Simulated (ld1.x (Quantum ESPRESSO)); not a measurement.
Cutoff test, At (Z = 85), TM

ld1.x (Quantum ESPRESSO) 7.5 input, shortened:

```
&input
   title='At', zed=85., rel=1, dft='PZ', iswitch=3,
   config='[Xe] 4f14 5d10 5f-2 6s2 6p5'
 /
 &inputp
   pseudotype=2, tm=.true., lloc=-1, rcloc=1.10,
   nlcc=.false.
 /
4
6S  1  0   2.00   0.00  1.55  1.55  0.0
6P  2  1   5.00   0.00  2.15  2.15  0.0
5D  3  2  10.00   0.00  1.10  1.10  0.0
5F  4  3  -2.00  -0.20  1.65  1.65  0.0
 &test
   configts(1)='5d10 6s2 6p5'
 /
```

The pseudo-atom Hamiltonian at the reference potential is diagonalised in spherical Bessel functions j_l(qr) that vanish at 20 bohr, with q² up to the cutoff. All-electron valence levels (Ry): 6s -1.4452, 6p -0.5038, 5d -2.9204.

Problem. How do the lowest levels (Ry) of each channel move with the cutoff, and are there ghosts?

Solution.

```
cutoff (Ry)      s #1     s #2     s #3      p #1     p #2     d #1    d #2    f #1  Σ f·Δε (mRy)
          8   -1.3853  -1.3037  -0.0415   -0.4974   0.0278  -0.4558  0.0683  0.1148       24798.4
         21  -15.1821  -1.4073  -0.0529   -3.2824  -0.5020  -2.1103  0.0620  0.1148        8185.8
         40  -22.6519  -1.4417  -0.0536  -10.3138  -0.5038  -2.8636  0.0593  0.1148         575.1
         70  -24.2992  -1.4444  -0.0561  -12.8751  -0.5038  -2.9163  0.0590  0.1148          43.0
        110  -24.5410  -1.4450  -0.0570  -13.2746  -0.5038  -2.9200  0.0590  0.1148           5.2
        200  -24.5559  -1.4452  -0.0572  -13.2974  -0.5038  -2.9204  0.0590  0.1148           0.1
        400  -24.5560  -1.4452  -0.0572  -13.2975  -0.5038  -2.9205  0.0590  0.1148           0.0
```

Result: ghost states, extra bound levels that the all-electron valence spectrum of the same l lacks: s at -334.1 eV, p at -180.9 eV (a true bound ghost makes a file unfit for plane-wave use); 10 mRy is reached at 110 Ry and 1 mRy at 160 Ry.

Run time: the run behind this took 2.2 s of wall time on one thread (processor not recorded).
